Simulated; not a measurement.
Species: Ac+. Configuration: [Rn] 7s2. Calculated with a radial shooting solver on a logarithmic mesh with Libxc functionals: scalar-relativistic Kohn-Sham, PBE, spin-unpolarised, spherical densities, finite nucleus; Fermi nuclear charge, rms radius 5.6697 fm.

Normalised radial functions P(r) = r R(r), r in bohr:

| r | 7s |
|---|---|
| 0.003227 | 0.0412 |
| 0.005215 | 0.0459 |
| 0.00836 | 0.0405 |
| 0.01351 | 0.0160 |
| 0.02166 | -0.0288 |
| 0.035 | -0.0680 |
| 0.05612 | -0.0360 |
| 0.09069 | 0.0732 |
| 0.1454 | 0.0605 |
| 0.235 | -0.1230 |
| 0.3767 | -0.0002 |
| 0.6088 | 0.1900 |
| 0.9839 | -0.1857 |
| 1.577 | -0.2075 |
| 2.549 | 0.4046 |
| 4.087 | 0.5656 |
| 6.604 | 0.1971 |
| 10.59 | 0.0156 |

7s: eigenvalue -9.265 eV, 6 radial nodes at r = 0.0163, 0.0666, 0.171, 0.377, 0.812, 1.89 bohr, <r> = 3.94 bohr, 90 % of the charge inside 5.62 bohr.

Run time: the calculation behind this took 0.23 s (wall time) on one thread (processor not recorded).
